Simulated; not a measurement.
Results of a calculation; reference values are marked as such.
Species: the chromium ion Cr3+. Configuration: [Ar] 3d3.

Level of theory: Dirac Kohn-Sham, PBE, spin-unpolarised, spherical densities, finite nucleus; open shells fill j = l - 1/2 first; Fermi nuclear charge, rms radius 3.6452 fm (a radial shooting solver on a logarithmic mesh with Libxc functionals).

Energy parts (hartree):
| part | energy |
|---|---|
| total | -1048.57423 |
| kinetic | 1060.99699 |
| electron-nucleus | -2474.06706 |
| Hartree | 412.06597 |
| exchange-correlation | -47.57013 |

Orbitals (lengths in bohr, moments of r in powers of bohr):
orbital,occ.,eigenvalue (hartree),<r>,small-component weight
1s1/2,2,-217.5320,0.06355,7.42e-03
2s1/2,2,-25.99570,0.2929,1.33e-03
2p1/2,2,-22.29342,0.2579,1.31e-03
2p3/2,4,-21.97581,0.2608,1.29e-03
3s1/2,2,-4.14019,0.8879,2.88e-04
3p1/2,2,-3.10211,0.9330,2.55e-04
3p3/2,4,-3.06280,0.9409,2.51e-04
3d3/2,3,-1.43899,1.106,1.69e-04
3d5/2,0,-1.43494,1.109,1.69e-04
4s1/2,0,-1.06500,2.422,5.53e-05
4p1/2,0,-0.83556,2.741,4.54e-05
4p3/2,0,-0.83048,2.756,4.51e-05

The highest occupied level is 3d3/2 at -39.157 eV. Summed over all electrons, <r^2> = 13.31 bohr^2, which gives a Langevin (diamagnetic) susceptibility term of -10.5 x 10^-6 cm^3/mol. For comparison, the ionisation energy in NIST's Atomic Spectra Database is 49.16 eV (semi-empirical). In exact Kohn-Sham theory the highest level is minus the ionisation energy, but local and semilocal functionals leave it too shallow, through self-interaction and a potential that decays too fast; potentials with the right tail come closer.

Beside tabulated values, note that spin-unpolarised runs miss the spin-polarisation part of the exchange energy of open shells.

The run behind this took 0.08 s on one thread (processor not recorded).
